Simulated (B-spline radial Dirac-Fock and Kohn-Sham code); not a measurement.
# Binding energies of Md⁹⁺ at several levels of theory

System: Md⁹⁺, configuration [Rn] 5f6.

The density-functional columns are spherical, spin-unpolarised Dirac-Kohn-Sham results without Breit or QED terms: −ε is minus the orbital energy of the initial state and ΔSCF the difference of two total energies. The reference in the last column comes from Dirac-Fock ΔSCF + Breit + QED. All numbers are from a radial finite-basis atomic code, in eV; a selection of levels is shown. For the 1s level of heavy atoms much of the gap between ΔSCF and the reference is the Breit and QED part, -1028.1 eV here; for other levels the error of the functional can be larger.

```csv
level,LDA −ε,LDA ΔSCF,Dirac-Fock
K (1s),145821.4,146732.0,145695.3
L1 (2s),28385.6,28567.3,28574.3
L2 (2p1/2),27520.3,27761.3,27614.3
L3 (2p3/2),21369.3,21544.2,21532.7
M1 (3s),7493.3,7551.3,7626.7
M2 (3p1/2),7085.4,7148.7,7188.9
M3 (3p3/2),5634.1,5686.6,5742.6
M4 (3d3/2),4989.0,5052.1,5071.2
M5 (3d5/2),4712.2,4771.9,4798.7
N1 (4s),2125.7,2153.3,2208.7
N2 (4p1/2),1934.4,1962.3,2004.8
N3 (4p3/2),1537.9,1562.8,1606.7
N4 (4d3/2),1235.1,1260.5,1287.8
N5 (4d5/2),1165.1,1189.7,1217.4
N6 (4f5/2),766.0,792.1,795.9
N7 (4f7/2),746.4,772.2,776.8
O1 (5s),613.4,629.0,649.1
O2 (5p1/2),533.0,548.4,561.9
O3 (5p3/2),427.0,441.0,457.3
O4 (5d3/2),308.0,321.3,325.7
O5 (5d5/2),291.8,304.8,309.6
"O6,7 (5f)",153.8,165.2,162.9
P1 (6s),200.7,210.3,213.2
P2 (6p1/2),172.5,181.6,179.8
P3 (6p3/2),148.1,156.3,154.7
```

Values without a named source are computed, but for edge energies of neutral atoms, which are taken from tables.
